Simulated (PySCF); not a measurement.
Si(H)2(Br)(vinyl) (C2H5BrSi), SMILES C=C[SiH2]Br. Heavy atoms are numbered as in [SiH2:1]([Br:2])[CH:3]=[CH2:4]. Hydrogens are named by the atom that carries them.

Geometry optimised at B3LYP-D3(BJ)/def2-SVP. Other conformers were not sampled.

Computed with PBE/def2-TZVP in PySCF.

ESP charges are fitted to the potential on shells at 1.4 to 2.0 van der Waals radii. Atomic charges (e), one atom of each kind:

```tsv
atom	meta-Löwdin	IAO	ESP fit	Löwdin
Si1 (SiH2)	0.59	0.70	0.03	0.03
Br2	-0.26	-0.26	-0.12	0.15
C3 (CH)	-0.34	-0.43	-0.09	-0.32
C4 (CH2)	-0.21	-0.27	-0.35	-0.20
H on Si1	-0.08	-0.11	0.02	-0.02
H on C3	0.13	0.16	0.14	0.14
H on C4	0.13	0.16	0.16	0.12
```

Computed Mayer and Wiberg (Löwdin basis) orders of the bonds:
```csv
bond,Mayer,Wiberg
Si1–Br2,1.13,1.74
Si1–C3,1.02,1.18
C3–C4,1.91,2.21
```
